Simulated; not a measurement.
## Nudged elastic band run: Cl2F3H3NTa

The input (input.yaml):

```yaml
crystal:
  periodic: [false, false, false]
  atoms:
    - { symbol: Ta, position_ang: [0.016007, -0.251277, -0.057464] }
    - { symbol: "N", position_ang: [1.989573, -0.069513, -0.223705] }
    - { symbol: H, position_ang: [2.574333, 0.049835, 0.603636] }
    - { symbol: H, position_ang: [2.531534, -0.376769, -1.028754] }
    - { symbol: F, position_ang: [0.330546, 0.234395, 1.742317] }
    - { symbol: Cl, position_ang: [-0.016792, -0.83453, -2.326077] }
    - { symbol: F, position_ang: [-1.070165, 1.249526, -0.315254] }
    - { symbol: F, position_ang: [-0.702268, -1.895166, 0.479416] }
    - { symbol: Cl, position_ang: [1.939494, 3.165727, -1.095357] }
    - { symbol: H, position_ang: [2.116537, 1.918873, -0.759457] }
basis:
  gaussian: { orbitals: def2-SVP }
hamiltonian:
  xc: b3lyp
  dispersion: d4
neb:
  order_check: false
  images: 5
  f_tol: 0.05
  max_iterations: 60
  final_atoms:
    - { symbol: Ta, position_ang: [0.0012, 0.5072417, -0.26457415] }
    - { symbol: "N", position_ang: [2.29678967, 0.0085712, -0.24727351] }
    - { symbol: H, position_ang: [2.56287904, -0.4006943, 0.65218537] }
    - { symbol: H, position_ang: [2.55067268, -0.65808927, -0.98011979] }
    - { symbol: F, position_ang: [0.45568723, 0.97640406, 1.51521944] }
    - { symbol: Cl, position_ang: [0.1107264, -0.28675806, -2.48482294] }
    - { symbol: F, position_ang: [-1.83155994, 0.84318494, -0.16599127] }
    - { symbol: F, position_ang: [-0.03035703, -1.29303684, 0.32830354] }
    - { symbol: Cl, position_ang: [0.72475418, 2.64849888, -0.94831951] }
    - { symbol: H, position_ang: [2.86800676, 0.84577869, -0.38530616] }
  initial_path:
    images:
      - { positions_ang: [[0.016007, -0.251277, -0.057464], [1.989573, -0.069513, -0.223705], [2.574333, 0.049835, 0.603636], [2.531534, -0.376769, -1.028754], [0.330546, 0.234395, 1.742317], [-0.016792, -0.83453, -2.326077], [-1.070165, 1.249526, -0.315254], [-0.702268, -1.895166, 0.479416], [1.939494, 3.165727, -1.095357], [2.116537, 1.918873, -0.759457]] }
      - { positions_ang: [[0.01370604, -0.16855744, -0.02994147], [2.16585787, -0.02882411, -0.14650688], [2.73756719, -0.10045251, 0.66753326], [2.69853397, -0.07463075, -0.94810894], [0.22695323, 0.19357648, 1.8120918], [-0.01270901, -0.60647613, -2.36420652], [-1.04455147, 1.38084843, -0.23273191], [-0.77416105, -1.82762315, 0.36332111], [1.56845014, 2.77875789, -1.29664105], [2.12915208, 1.64448229, -0.80550841]] }
      - { positions_ang: [[0.01140508, -0.08583787, -0.00241894], [2.34214273, 0.01186477, -0.06930876], [2.90080138, -0.25074003, 0.73143052], [2.86553395, 0.22750749, -0.86746387], [0.12336046, 0.15275796, 1.88186661], [-0.00862602, -0.37842226, -2.40233603], [-1.01893794, 1.51217086, -0.15020982], [-0.8460541, -1.7600803, 0.24722622], [1.19740628, 2.39178879, -1.49792511], [2.14176717, 1.37009158, -0.85155982]] }
      - { positions_ang: [[0.00910413, -0.00311831, 0.02510358], [2.5184276, 0.05255366, 0.00788937], [3.06403557, -0.40102754, 0.79532779], [3.03253392, 0.52964574, -0.78681881], [0.0197677, 0.11193944, 1.95164141], [-0.00454304, -0.15036839, -2.44046555], [-0.99332441, 1.64349329, -0.06768772], [-0.91794715, -1.69253745, 0.13113133], [0.82636242, 2.00481968, -1.69920916], [2.15438225, 1.09570088, -0.89761123]] }
      - { positions_ang: [[0.00646942, 0.16700169, -0.07145566], [2.44454829, 0.03789284, -0.07716493], [2.8969834, -0.40091646, 0.74761365], [2.87191351, 0.13373407, -0.85125247], [0.16507421, 0.40009432, 1.80616742], [0.03388011, -0.19583162, -2.45525135], [-1.27273625, 1.37672384, -0.10045557], [-0.62208377, -1.55937058, 0.1968554], [0.79249301, 2.21937941, -1.44891261], [2.39225709, 1.01239348, -0.72684287]] }
      - { positions_ang: [[0.00383471, 0.33712169, -0.16801491], [2.37066898, 0.02323202, -0.16221922], [2.72993122, -0.40080538, 0.69989951], [2.71129309, -0.2621776, -0.91568613], [0.31038072, 0.68824919, 1.66069343], [0.07230325, -0.24129484, -2.47003715], [-1.55214809, 1.10995439, -0.13322342], [-0.3262204, -1.42620371, 0.26257947], [0.7586236, 2.43393915, -1.19861606], [2.63013192, 0.92908609, -0.55607451]] }
      - { positions_ang: [[0.0012, 0.5072417, -0.26457415], [2.29678967, 0.0085712, -0.24727351], [2.56287904, -0.4006943, 0.65218537], [2.55067268, -0.65808927, -0.98011979], [0.45568723, 0.97640406, 1.51521944], [0.1107264, -0.28675806, -2.48482294], [-1.83155994, 0.84318494, -0.16599127], [-0.03035703, -1.29303684, 0.32830354], [0.72475418, 2.64849888, -0.94831951], [2.86800676, 0.84577869, -0.38530616]] }
```

Launched with:

```bash
$ dft run input.yaml --threads 4 --pin off --max-ram 5120MiB --backend cpu --events-out ev --progress --plain --runs-dir out
```

Output, in part (warnings, iteration lines, the closing report on the highest movable image, with atoms numbered from 0):

```
NEB end point (image 0): max|allowed force component| = 5.605e-3 eV/Å (the criterion of neb.relax_end_points is 1.000e-2)
NEB end point (image 6): max|allowed force component| = 4.788e-3 eV/Å (the criterion of neb.relax_end_points is 1.000e-2)
NEB iter   1: max|band force component| = 8.383e0 eV/Å  barrier→ = 6.3857 eV  barrier← = 8.0261 eV  Δτ_max = 0.1998 Å  (225 SCF iters)
NEB iter   2: max|band force component| = 3.213e0 eV/Å  barrier→ = 3.1134 eV  barrier← = 4.7538 eV  Δτ_max = 0.2000 Å  (189 SCF iters)
NEB iter   3: max|band force component| = 2.467e0 eV/Å  barrier→ = 1.6578 eV  barrier← = 3.2983 eV  Δτ_max = 0.2000 Å  (185 SCF iters)
NEB iter   4: max|band force component| = 1.573e0 eV/Å  barrier→ = 1.1321 eV  barrier← = 2.7726 eV  Δτ_max = 0.2000 Å  (172 SCF iters)
NEB iter   5: max|band force component| = 2.215e0 eV/Å  barrier→ = 0.3106 eV  barrier← = 1.9510 eV  Δτ_max = 0.1006 Å  (178 SCF iters)
NEB iter   6: max|band force component| = 1.797e0 eV/Å  barrier→ = 0.1354 eV  barrier← = 1.7758 eV  Δτ_max = 0.1009 Å  (162 SCF iters)
NEB iter   7: max|band force component| = 9.485e-1 eV/Å  barrier→ = 0.0578 eV  barrier← = 1.6982 eV  Δτ_max = 0.1005 Å  (164 SCF iters)
NEB iter   8: max|band force component| = 8.952e-1 eV/Å  barrier→ = 0.0509 eV  barrier← = 1.6913 eV  Δτ_max = 0.1992 Å  (163 SCF iters)
NEB iter   9: max|band force component| = 8.134e-1 eV/Å  barrier→ = 0.1559 eV  barrier← = 1.7963 eV  Δτ_max = 0.1994 Å  (170 SCF iters)
NEB iter  10: max|band force component| = 1.417e0 eV/Å  barrier→ = 0.2331 eV  barrier← = 1.8735 eV  Δτ_max = 0.1004 Å  (175 SCF iters)
NEB iter  11: max|band force component| = 4.235e-1 eV/Å  barrier→ = 0.1290 eV  barrier← = 1.7694 eV  CI = image 2  Δτ_max = 0.0731 Å  (165 SCF iters)
NEB iter  12: max|band force component| = 2.257e-1 eV/Å  barrier→ = 0.0980 eV  barrier← = 1.7384 eV  CI = image 2  Δτ_max = 0.1294 Å  (163 SCF iters)
NEB iter  13: max|band force component| = 2.724e-1 eV/Å  barrier→ = 0.0869 eV  barrier← = 1.7274 eV  CI = image 2  Δτ_max = 0.0646 Å  (161 SCF iters)
NEB iter  14: max|band force component| = 1.399e-1 eV/Å  barrier→ = 0.0804 eV  barrier← = 1.7209 eV  CI = image 2  Δτ_max = 0.0424 Å  (164 SCF iters)
NEB iter  15: max|band force component| = 8.039e-2 eV/Å  barrier→ = 0.0794 eV  barrier← = 1.7198 eV  CI = image 2  Δτ_max = 0.0302 Å  (166 SCF iters)
NEB iter  16: max|band force component| = 5.283e-2 eV/Å  barrier→ = 0.0780 eV  barrier← = 1.7185 eV  CI = image 2  Δτ_max = 0.0212 Å  (169 SCF iters)
NEB iter  17: max|band force component| = 2.541e-2 eV/Å  barrier→ = 0.0780 eV  barrier← = 1.7184 eV  CI = image 2  Δτ_max = 0.0000 Å  (328 SCF iters)
Total energy: -36281.29681655 eV, -1333.3130656619 hartree
Atom 0 at     0.109146     0.024180    -0.145209 Å, force    -0.000171    -0.025363    -0.011200 eV/Å
Atom 1 at     2.150527    -0.134180    -0.223920 Å, force    -0.024573     0.013161     0.014751 eV/Å
Atom 2 at     2.710710    -0.089936     0.627391 Å, force     0.014075    -0.003165    -0.006741 eV/Å
Atom 3 at     2.669686    -0.561914    -0.988142 Å, force     0.006034     0.001453     0.002409 eV/Å
Atom 4 at     0.485386     0.647459     1.597454 Å, force     0.003230     0.003861    -0.000823 eV/Å
Atom 5 at     0.161583    -0.451960    -2.438145 Å, force    -0.000525     0.001511    -0.000986 eV/Å
Atom 6 at    -1.404712     1.139782    -0.287454 Å, force    -0.002620     0.008264     0.001219 eV/Å
Atom 7 at    -0.566365    -1.617292     0.398720 Å, force    -0.001684    -0.001064     0.002462 eV/Å
Atom 8 at     1.290103     2.649429    -0.862575 Å, force     0.007010    -0.004034     0.004082 eV/Å
Atom 9 at     2.102735     1.585534    -0.658820 Å, force    -0.000776     0.005375    -0.005173 eV/Å
Dipole moment:     0.690376    -0.203097     0.008831 e Å
```

The run converged. A vibrational analysis at the climbing image gives one clearly imaginary mode, 107i cm⁻¹: a first-order saddle point. The orbitals stay closed-shell, which can raise the energy where a bond breaks towards radicals; this wasn't checked here.

Final band (atoms are numbered from 1 in the order of the input):

| image | path coordinate (Å) | energy (eV) | Cl9–H10 (Å) | Ta1–Cl9 (Å) | N2–H10 (Å) |
| --- | --- | --- | --- | --- | --- |
| 0 | 0.00 | 0.000 | 1.30 | 4.06 | 2.06 |
| 1 | 0.66 | 0.041 | 1.31 | 3.56 | 2.00 |
| 2 | 1.33 | 0.078 | 1.35 | 2.97 | 1.77 |
| 3 | 1.83 | -0.443 | 1.73 | 2.74 | 1.20 |
| 4 | 2.34 | -1.327 | 2.16 | 2.46 | 1.03 |
| 5 | 2.84 | -1.582 | 2.56 | 2.38 | 1.02 |
| 6 | 3.35 | -1.640 | 2.86 | 2.36 | 1.02 |

Run time: 5.5 min on 4 threads of Arm Neoverse V1 (shared host), peak memory 0.5 GiB.
